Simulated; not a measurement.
The radon ion Rn2+, configuration [Hg] 6p4. Method: scalar-relativistic Kohn-Sham, r2SCAN, spin-unpolarised, spherical densities, finite nucleus; meta-GGA in the generalised Kohn-Sham scheme; Fermi nuclear charge, rms radius 5.6915 fm; computed with a radial shooting solver on a logarithmic mesh with Libxc functionals.

Radial electron density D(r) = 4 pi r^2 rho(r):

```
   r/bohr * D(r) (the largest magnitude, 163, reaches the edge; | marks zero)
 0.001068 |     *
 0.001436 |        *
  0.00193 |            *
 0.002616 |                 *
 0.003517 |                       *
 0.004729 |                              *
 0.006409 |                                    *
 0.008616 |                                        *
  0.01158 |                                       *
   0.0157 |                                    *
  0.02111 |                                    *
  0.02838 |                                          *
  0.03846 |                                                    *
  0.05171 |                                                      *
  0.06952 |                                             *
  0.09422 |                                             *
   0.1267 |                                                    *
   0.1703 |                                          *
   0.2308 |                              *
   0.3103 |                                   *
   0.4172 |                            *
   0.5655 |             *
   0.7603 |         *
    1.022 |      *
    1.385 |  *
    1.863 | *
    2.504 |*
    3.394 *
    4.563 *
    6.134 *
```

D(r) has 4 maxima, at r = 0.00972, 0.0466, 0.130, 0.326 bohr, and minima at 0.0192, 0.0822, 0.233 bohr, inside which lie 1.86, 10.89, 30.11 electrons.

Run time: the run behind this took 0.21 s of wall time on one thread (processor not recorded).
